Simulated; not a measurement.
A structure relaxed at PBE-D4/def2-SVP, charge 0, singlet:

```xyz
30

C     0.009    1.244   -4.807
C     0.025    2.564   -4.252
C     0.029    2.748   -2.885
C     0.016    1.627   -1.988
C     0.020    1.784   -0.595
C     0.008    0.673    0.283
C     0.012    0.823    1.691
C     0.000   -0.282    2.554
C     0.004   -0.139    3.982
C    -0.008   -1.244    4.807
C    -0.025   -2.564    4.252
C    -0.029   -2.748    2.885
C    -0.017   -1.627    1.988
C    -0.021   -1.784    0.595
C    -0.009   -0.673   -0.283
C    -0.013   -0.823   -1.691
C     0.000    0.282   -2.554
C    -0.004    0.139   -3.982
H     0.006    1.117   -5.901
H     0.035    3.434   -4.926
H     0.042    3.762   -2.456
H     0.033    2.799   -0.168
H     0.025    1.838    2.118
H     0.017    0.877    4.407
H    -0.004   -1.117    5.901
H    -0.034   -3.434    4.926
H    -0.042   -3.762    2.456
H    -0.034   -2.799    0.168
H    -0.025   -1.838   -2.118
H    -0.016   -0.877   -4.407
```

Question: Give its formula, name or SMILES and point group.

Answer: tetracene, `c1ccc2cc3cc4ccccc4cc3cc2c1`. Point group D2h (tolerance 0.1 Å).

Question: Summarise the bond lengths by kind (pairs closer than 1.2 times the sum of covalent radii, bridged metal pairs left out).

Answer: 21 × C–C 1.38 to 1.46 Å; 12 × C–H 1.10 Å.

Time and hardware: the PBE-D4/def2-SVP relaxation behind this (30 atoms in its input) took 18 s of wall time on 8 threads of Intel Xeon Platinum 8259CL. The command was `dft run in.yaml --threads 8 --pin off --events-out ev --progress --plain --max-ram 19148MiB`. The host was shared, and the program was a development build.
